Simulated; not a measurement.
Relaxation of C3H11NSi2 (17 atoms, charge 0, multiplicity 1), to a largest force component of 0.02 eV/Å in at most 50 steps.

Theory: UKS PBE-D4/STO-3G.

```xyz
17
Properties=species:S:1:pos:R:3:forces:R:3
C -1.483 -1.907 -0.443 0.14 1.15 0.70
C -0.568 -0.979 -0.741 -0.14 0.22 0.91
C -0.020 0.106 0.157 2.48 0.49 -1.17
N -0.540 0.129 1.508 -2.78 2.24 1.82
Si 1.938 -0.043 0.348 -0.14 -0.42 0.77
Si -0.104 1.891 -0.610 -0.65 0.64 -0.14
H -2.004 -1.904 0.510 -0.27 -0.22 0.51
H -1.812 -2.567 -1.208 -0.53 -1.26 -0.90
H -0.134 -1.016 -1.703 0.89 -0.02 -2.12
H -0.493 -0.793 1.975 0.47 -1.48 0.13
H -1.631 0.260 1.435 1.32 -0.03 0.05
H 2.617 -0.051 -0.951 -0.18 0.01 0.19
H 2.464 1.089 1.173 -0.39 -0.67 -0.57
H 2.233 -1.311 1.060 -0.04 0.54 -0.34
H -1.541 2.220 -0.768 0.60 0.02 0.02
H 0.535 2.956 0.260 -0.48 -1.10 -0.68
H 0.525 1.922 -1.964 -0.29 -0.11 0.82
```

Where does it end, and by what steps?

The run converged. The force dipped under the threshold on the way, but the program's further checks kept it going. Limits of this set-up: minimal basis. After 10 steps the energy has fallen by 0.599 eV; H17 moved furthest, 0.21 Å.

```
step  energy less start (eV)  largest force component (eV/Å)  accepted
   0                  0.0000                           2.783       yes
   1                 -0.4026                           1.118       yes
   2                  0.2873                           4.456        no
   3                 -0.5622                           0.639       yes
   4                 -0.5796                           0.424       yes
   5                 -0.5855                           0.292       yes
   6                 -0.5985                           0.060       yes
   7                 -0.5987                           0.041       yes
   8                 -0.5992                           0.019       yes
   9                 -0.5994                           0.026       yes
  10                 -0.5994                           0.014       yes
```

```xyz
17
Properties=species:S:1:pos:R:3
C -1.440 -1.795 -0.472
C -0.474 -0.908 -0.773
C 0.084 0.177 0.168
N -0.550 0.212 1.571
Si 1.956 -0.121 0.413
Si -0.215 1.892 -0.619
H -1.931 -1.816 0.515
H -1.788 -2.542 -1.201
H -0.019 -0.935 -1.783
H -0.466 -0.803 1.915
H -1.605 0.254 1.373
H 2.606 -0.224 -0.884
H 2.551 0.979 1.156
H 2.154 -1.363 1.145
H -1.645 2.159 -0.666
H 0.446 2.929 0.158
H 0.316 1.903 -1.975
```

Whether the end is a true minimum wasn't checked by a vibrational analysis.

Time of the run: 2.1 min on 1 thread of Arm Neoverse N1, with other jobs on the host, peak memory 0.17 GiB.
